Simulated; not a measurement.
At+, 84 electrons, occupied as [Hg] 6p4.

All-electron calculation, Dirac Kohn-Sham, B86b exchange with PBE correlation, spin-unpolarised, spherical densities, finite nucleus; open shells fill j = l - 1/2 first; Fermi nuclear charge, rms radius 5.5391 fm. Program: a radial shooting solver on a logarithmic mesh with Libxc functionals.

Energy parts (eV):
total: -623705.51
kinetic: 735327.62
electron-nucleus: -1585320.36
Hartree: 237631.06
exchange-correlation: -11343.82

Orbitals (lengths in bohr, moments of r in powers of bohr):
orbital  occ.  eigenvalue (eV)   <1/r>
1s1/2       2        -95686.97   107.1
2s1/2       2        -17338.72   26.67
2p1/2       2        -16683.26   26.64
2p3/2       4        -14083.17   20.80
3s1/2       2        -4236.181   9.767
3p1/2       2        -3937.210   9.681
3p3/2       4        -3351.080   8.150
3d3/2       4        -2861.111   8.051
3d5/2       6        -2737.851   7.719
4s1/2       2        -1003.999   4.162
4p1/2       2        -872.4060   4.054
4p3/2       4        -726.0558   3.526
4d3/2       4        -511.9735   3.334
4d5/2       6        -484.6792   3.218
4f5/2       6        -205.7651   2.906
4f7/2       8        -199.2711   2.861
5s1/2       2        -194.0310   1.769
5p1/2       2        -146.9816   1.651
5p3/2       4        -117.1935   1.458
5d3/2       4         -50.1785   1.197
5d5/2       6         -46.2632   1.153
6s1/2       2         -27.3536  0.6730
6p1/2       2         -16.6336  0.5632
6p3/2       2         -13.3220  0.4911

The highest occupied level is 6p3/2 at -13.322 eV. The density falls to 0.001 e/bohr^3 at r = 4.29 bohr. For comparison, the ionisation energy in NIST's Atomic Spectra Database is 17.88 eV (semi-empirical). In exact Kohn-Sham theory the highest level is minus the ionisation energy, but local and semilocal functionals leave it too shallow, through self-interaction and a potential that decays too fast; potentials with the right tail come closer. The electron density at the nucleus is 3.505e+06 e/bohr^3.

Beside tabulated values, note that spin-unpolarised runs miss the spin-polarisation part of the exchange energy of open shells.

The run behind this took 0.16 s (wall time) on one thread (processor not recorded).
